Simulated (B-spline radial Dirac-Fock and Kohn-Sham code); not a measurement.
# Energy-loss ionisation edge M5 of Ac

System: the free actinium atom, [Rn] 6d1 7s2. Calculated with a radial B-spline solver, using the first Born approximation with generalised oscillator strengths from a Dirac-Hartree-Slater potential (longitudinal and transverse terms; continuum final states only, so no white lines or fine structure). The edge is taken at 3219.0 eV (tabulated value).

Input file task.json (cfg lists n, l and occupation; rrms is the nuclear radius in fm):

```json
{"items": [{
  "Z": 89,
  "q": 0,
  "cfg": [[1, 0, 2], [2, 0, 2], [2, 1, 6], [3, 0, 2], [3, 1, 6], [3, 2, 10], [4, 0, 2], [4, 1, 6], [4, 2, 10], [4, 3, 14], [5, 0, 2], [5, 1, 6], [5, 2, 10], [6, 0, 2], [6, 1, 6], [6, 2, 1], [7, 0, 2]],
  "A": 227,
  "rrms": 5.6697,
  "do": "eels",
  "beams": [[60, 5], [60, 20], [80, 5], [80, 10], [100, 10], [100, 20], [120, 50], [120, 100], [200, 5], [200, 10], [200, 20], [200, 50], [300, 10], [300, 20]],
  "edges": {"M5": 3219.0}
}]}
```

Run with: `python xray2_run.py task.json out`

Edge shape dσ/dE in barn per eV:

```
E − edge (eV)  120 kV, 50 mrad  200 kV, 5 mrad  200 kV, 10 mrad
            1            0.606          0.0464            0.144
            3            0.899          0.0696            0.216
            6             1.27          0.0988            0.307
           10             1.58           0.123            0.382
           15             1.68           0.131            0.407
           20             1.68           0.130            0.405
           30             1.66           0.129            0.401
           40             1.65           0.127            0.397
           50             1.61           0.123            0.386
           65             1.55           0.118            0.370
           80             1.51           0.115            0.360
          100             1.47           0.110            0.347
          125             1.42           0.105            0.332
          150             1.37           0.101            0.319
          200             1.29          0.0927            0.296
          250             1.22          0.0857            0.275
          300             1.15          0.0794            0.256
```

For the first setting the maximum lies 15 eV above the edge. The intensity 300 eV above the edge is 69 % of the maximum.
